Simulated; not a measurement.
Values are calculated unless marked as measured or tabulated.
All-electron atom: Po14+ in [Xe] 4f14 5d2.

Code: a radial shooting solver on a logarithmic mesh with Libxc functionals. Model: scalar-relativistic Kohn-Sham, PBE, spin-unpolarised, spherical densities, point nucleus.

Energy parts (eV):
| part | energy |
|---|---|
| total | -602227.61 |
| kinetic | 686151.78 |
| electron-nucleus | -1488742.07 |
| Hartree | 211050.63 |
| exchange-correlation | -10687.94 |

Orbitals (lengths in bohr, moments of r in powers of bohr):
orbital	occ.	eigenvalue (eV)	<r^4>
1s	2	-93564.48	3.128e-07
2s	2	-17110.71	0.00004468
2p	6	-14631.08	0.00003775
3s	2	-4355.946	0.001595
3p	6	-3650.176	0.001802
3d	10	-2954.290	0.001382
4s	2	-1215.953	0.03401
4p	6	-984.3819	0.04575
4d	10	-723.6280	0.05968
4f	14	-437.1436	0.08221
5s	2	-423.0883	0.6304
5p	6	-351.6103	0.9485
5d	2	-267.1892	1.664

The highest occupied level is 5d at -267.19 eV. For comparison, the ionisation energy in NIST's Atomic Spectra Database is 281 eV (theoretical). In exact Kohn-Sham theory the highest level is minus the ionisation energy; the functional's error, spin-orbit coupling or QED terms that a run lacks, the filling of open shells and the uncertainty of a tabulated value can all part the two.

Beside tabulated values, note that spin-unpolarised runs miss the spin-polarisation part of the exchange energy of open shells, and scalar-relativistic runs lack spin-orbit coupling.

The run behind this needed 0.15 s (wall time) on one thread (processor not recorded).
